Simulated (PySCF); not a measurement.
Isomers of C3H5F3O, one GFN2-xTB conformer each. Single-point energies are computed at PBE0/pcSseg-1 (PySCF, gas phase, no added dispersion term), electronic only.

Question: Rank them by PBE0/pcSseg-1 energy, lowest first (kJ/mol).
A. `[OH:1][C@H:2]([CH2:3][F:4])[CH:5]([F:6])[F:7]` with H–O1–C2–C3 -48°, O1–C2–C3–F4 66°, O1–C2–C5–F6 81°
B. `[OH:1][CH2:2][CH2:3][C:4]([F:5])([F:6])[F:7]` with H–O1–C2–C3 -66°, O1–C2–C3–C4 -178° (CF3(CH2)2OH)
C. `[CH3:1][CH2:2][O:3][C:4]([F:5])([F:6])[F:7]` with C1–C2–O3–C4 180°
D. `[CH3:1][C@H:2]([F:3])[O:4][CH:5]([F:6])[F:7]` with C1–C2–O4–C5 -177°, C2–O4–C5–F6 70°
E. `[CH3:1][O:2][CH2:3][C:4]([F:5])([F:6])[F:7]` with C1–O2–C3–C4 -71°
F. `[CH3:1][C@H:2]([OH:3])[C:4]([F:5])([F:6])[F:7]` with C1–C2–O3–H -177° (CF3CH(OH)CH3)

Answer: C (0.0), F (8.0), B (18.9), D (22.2), E (65.2), A (79.1).

As drawn, the highest has an O–H bond, which the lowest lacks. Neighbours about 10 kJ/mol apart or less (CCOC(F)(F)F and C[C@H](O)C(F)(F)F; OCCC(F)(F)F and C[C@H](F)OC(F)F) can change places with a better method, another conformer or zero-point energy. GFN2-xTB itself gives, in the same order: 0.0, 47.1, 47.5, 26.4, 71.7, 76.8. Both levels put the same isomer lowest; measured from each level's own lowest isomer, the values differ by up to 39.1 kJ/mol (C[C@H](O)C(F)(F)F: 47.1 against 8.0).

Q: Which frontier levels, dipoles and rotational constants go with these structures?

A: 
```tsv
SMILES	HOMO (eV, PBE0/pcSseg-1)	LUMO (eV)	dipole (D)	A, B, C (MHz)
CCOC(F)(F)F	-9.48	1.42	3.01	5085, 1642, 1609
C[C@H](O)C(F)(F)F	-8.65	1.25	1.59	3536, 2400, 1965
OCCC(F)(F)F	-8.33	1.00	2.01	5079, 1456, 1438
C[C@H](F)OC(F)F	-9.64	1.60	2.10	4981, 1522, 1485
COCC(F)(F)F	-8.13	1.42	1.98	4559, 1878, 1788
O[C@H](CF)C(F)F	-8.57	1.22	0.90	3971, 1689, 1517
```

Run times: 6 timed runs behind this (PBE0/pcSseg-1 NMR shielding; inputs of 12 atoms) took 10 to 37 s of wall time each (median 18 s), on one thread of AMD EPYC or Arm Neoverse N1 (where recorded). Some hosts were shared with other jobs.
